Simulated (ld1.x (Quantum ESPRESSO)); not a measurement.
**PBEsol ultrasoft dataset for Ag (Z = 47), non-relativistic all-electron reference.**

Input for ld1.x (Quantum ESPRESSO) 7.5:

```
&input
   title='Ag', zed=47., rel=0, dft='PBESOL', iswitch=3,
   config='[Kr] 4d10 4f-2 5s1 5p0',
   nld=4, rlderiv=2.35, eminld=-8.0, emaxld=5.0, deld=0.04
 /
 &inputp
   pseudotype=3, tm=.true., lloc=-2, rcloc=1.70,
   nlcc=.false.,
   which_augfun='PSQ', rmatch_augfun_nc=.true.,
   file_pseudopw='Ag.UPF', file_wfcaegen='ae.wfc', file_wfcncgen='nc.wfc', file_beta='beta', file_chi='chi', file_wfcusgen='us.wfc'
 /
8
4S  1  0   2.00   0.00  1.45  1.95  0.0
5S  2  0   1.00   0.00  1.45  1.95  0.0
4P  2  1   6.00   0.00  1.35  1.60  0.0
5P  3  1   0.00   0.00  1.35  1.60  0.0
4D  3  2  10.00   0.00  1.65  2.00  0.0
4D  3  2   0.00   1.80  1.65  2.00  0.0
4F  4  3  -2.00   0.45  1.65  2.15  0.0
4F  4  3  -2.00   0.95  1.65  2.15  0.0
 &test
   configts(1)='4s2 4p6 4d10 5s1 5p0'
 /
```

Command:

```bash
ld1.x < Ag.in > Ag.out
```

Resulting log (shortened: banner, matrices, multipoles, cross overlaps and the repeated all-electron block are left out):

```
[... start of the log left out ...]
     s(3S/3S) =  1.000000  <r> =   0.3815  <r2> =    0.1663  r(max) =   0.3455
     s(3P/3P) =  1.000000  <r> =   0.3734  <r2> =    0.1617  r(max) =   0.3328
     s(4S/4S) =  1.000000  <r> =   0.9428  <r2> =    1.0081  r(max) =   0.8499
     s(4P/4P) =  1.000000  <r> =   1.0148  <r2> =    1.1822  r(max) =   0.8824
     s(3D/3D) =  1.000000  <r> =   0.3457  <r2> =    0.1422  r(max) =   0.2725
     s(4D/4D) =  1.000000  <r> =   1.4015  <r2> =    2.4426  r(max) =   1.0252
     s(5S/5S) =  1.000000  <r> =   3.3050  <r2> =   12.7603  r(max) =   2.6178
     s(5P/5P) =  1.000000  <r> =   5.4398  <r2> =   36.4044  r(max) =   3.8569

     ------------------------ End of All-electron run ------------------------

     --------------------- Generating US pseudopotential ---------------------

      Generating local potential from pseudized AE potential:
      Matching radius rcloc =   1.7000
      Enforcing V''(0)=0 (lloc=-2)

      Local pseudo, rcloc= 1.690 Estimated cut-off energy=    11.46 Ry
      Wfc-us  4S rcutus= 1.964  Estimated cut-off energy=    15.14 Ry
      Wfc-us  5S rcutus= 1.964  Estimated cut-off energy=    30.77 Ry
      Wfc-us  4P rcutus= 1.608  Estimated cut-off energy=    32.97 Ry
      Wfc-us  5P rcutus= 1.608  Estimated cut-off energy=    60.55 Ry
      Wfc-us  4D rcutus= 2.013  Estimated cut-off energy=    29.05 Ry
      Wfc-us  4D rcutus= 2.013  Estimated cut-off energy=    52.72 Ry
      Wfc-us  4F rcutus= 2.170  Estimated cut-off energy=    29.88 Ry
      Wfc-us  4F rcutus= 2.170  Estimated cut-off energy=    30.33 Ry

     Q pseudized with Bessel functions
     Expected ecutrho=     253.2685 due to l1=  3   l2=  3

 %%%%%%%%%%%%%%%%%%%%%%%%%%%%%%%%%%%%%%%%%%%%%%%%%%%%%%%%%%%%%%%%%%%%%%%%%%%%%%
     Error in routine chargeps (1):
     negative rho
 %%%%%%%%%%%%%%%%%%%%%%%%%%%%%%%%%%%%%%%%%%%%%%%%%%%%%%%%%%%%%%%%%%%%%%%%%%%%%%

     stopping ...
```

The run stopped because the spherical valence density built from the smooth waves and the augmentation charge turned negative at some radius.

The run took about 0.12 s on one core of a shared server CPU.
